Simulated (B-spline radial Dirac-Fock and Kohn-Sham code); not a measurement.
Fm: non-radiative channels of the K vacancy

System: neutral fermium, 1s2 2s2 2p6 3s2 3p6 3d10 4s2 4p6 4d10 4f14 5s2 5p6 5d10 5f12 6s2 6p6 7s2.

The computed values come from an atomic code on a B-spline grid: independent-particle rates on relativistic LDA orbitals of the hole state (multipoles up to L = 3, Coulomb Auger matrix elements, transition energies from Dirac-Fock). Kinetic energies are configuration averages from the vacuum level; the two-hole energies are estimated from single-hole states. The rates lack the Breit term, which in heavy atoms raises K-L1L1 and K-L1L2.

```
transition  kinetic energy (eV)  width (meV)  share (%)
    K-L1L1              86385.9          269       11.1
    K-L1L2              87329.9          457       18.9
    K-L1L3              93161.1          188        7.8
    K-L2L3              94030.9          396       16.4
    K-L3L3              99849.8          110        4.6
    K-L1M1             106982.7          112        4.6
    K-L1M2             107389.5          109        4.5
    K-L2M1             107910.6         76.2        3.2
    K-L2M3             109720.1         86.3        3.6
    K-L3M2             114108.1         71.1        2.9
```

The listed channels hold 78 % of the non-radiative rate. Summed by principal shells, of 2.42 eV in all: KLL 59.7 %, KLM 26.1 %, KLN 7.0 %, KMM 2.7 %, KLO 1.9 %, KMN 1.5 %.
